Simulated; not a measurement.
Results of a calculation; reference values are marked as such.
Fr13+, configuration [Xe] 4f14 5d6 (the NIST ground configuration). Code: a radial shooting solver on a logarithmic mesh with Libxc functionals. Model: Dirac Kohn-Sham, PBE, spin-unpolarised, spherical densities, finite nucleus; open shells fill j = l - 1/2 first; Fermi nuclear charge, rms radius 5.6951 fm.

Normalised radial functions P(r) = r R(r) (large component), r in bohr:

```
   r/bohr * 5p1/2, o 5d3/2 (the largest magnitude, 1.35, reaches the edge; | marks zero, & curves that meet)
 0.001308                             &
 0.001717                             o*
 0.002254                             o*
 0.002958                             o*
 0.003883                             o*
 0.005056                             o *
 0.006637                             o  *
 0.008711                             o   *
  0.01143                             o    *
  0.01501                             |o    *
   0.0197                             |o     *
  0.02586                             | o     *
  0.03394                             |  o   *
  0.04455                             |    &
  0.05848                             *      o
  0.07676                       *     |        o
   0.1007                  *          |        o
   0.1322                    *        |     o
   0.1736                           o |*
   0.2278                   o         |           *
   0.2991               o             |              *
   0.3894                     o       |   *
   0.5111              *              |     o
   0.6709  *                          |                   o
   0.8806     *                       |                       o
    1.156                *            |                  o
    1.517                         *   |        o
    1.991                            *|  o
    2.614                             &
```

5p1/2: eigenvalue -382.24 eV, 3 radial nodes at r = 0.0576, 0.171, 0.412 bohr, <r> = 0.767 bohr, 90 % of the charge inside 1.09 bohr. 5d3/2: eigenvalue -264.47 eV, 2 radial nodes at r = 0.165, 0.459 bohr, <r> = 0.926 bohr, 90 % of the charge inside 1.33 bohr.

The run behind this needed 0.13 s on one thread (processor not recorded).
